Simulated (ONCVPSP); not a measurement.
# Plane-wave convergence, ONCV potential for samarium

samarium, optimised norm-conserving Vanderbilt (ONCV), made with ONCVPSP 4.0.1 (revPBE, scalar-relativistic). Core [Kr] 4d10, reference 4f6 5s2 5p6 6s2. Waves: 5s+6s: rc 2.70 bohr, ncon 3, nbas 6, qcut 4 1/bohr, 2 projectors; 5p: rc 2.25 bohr, ncon 5, nbas 8, qcut 7.2 1/bohr, 3 projectors, debl 2.3 Ha; d scattering state at 0.11 Ha: rc 2.80 bohr, ncon 3, nbas 6, qcut 3.3 1/bohr, 2 projectors, debl 0.5 Ha; 4f: rc 1.65 bohr, ncon 4, nbas 8, qcut 9.3 1/bohr, local. Local part: the f channel. Core correction: Teter function, fcfact 3, rcfact 1.8.

In the d channel the program set the typed energies aside and used 0.050, 0.550 Ha.

Q: For each optimised wave give the share of its norm inside rc, the residual kinetic energy above qcut (Ha) and the cutoffs (Ha) for errors of 10, 1, 0.1 and 0.01 mHa per electron.

A:

```
         wave  norm inside rc  residual KE  10 mHa  1 mHa  0.1 mHa     0.01 mHa
           5s           0.987      2.1e-06     2.6    3.5      4.3          6.1
           6s           0.114      1.2e-05     2.0    3.0      6.2          8.9
           5p           0.855      4.1e-07    11.4   16.4     19.9         22.5
p projector 2           0.144      7.3e-07    11.3   16.8     20.5         23.2
p projector 3           0.154      1.6e-05    14.9   20.1     23.4         27.7
d projector 1           0.081      3.0e-04     3.0    4.7      8.7         17.8
d projector 2           0.253      4.6e-03     4.8    7.0     12.5         25.5
           4f           0.874      3.6e-04    36.3   41.3     89.8  not reached
```

The occupied waves need 41 Ha and 90 Ha for 1 and 0.1 mHa. Note: ghosts flagged at negative energy: s at -66.7 eV; GHOST(+) flagged for d at 201.1 eV, p at 239.6 eV. A true bound ghost makes a file unfit for plane-wave use. Tests left out (the all-electron energies of this program are off by 10 to 40 meV for near-neutral 4f atoms).

The ONCVPSP run behind this took 5.2 s of wall time on one thread (processor not recorded).
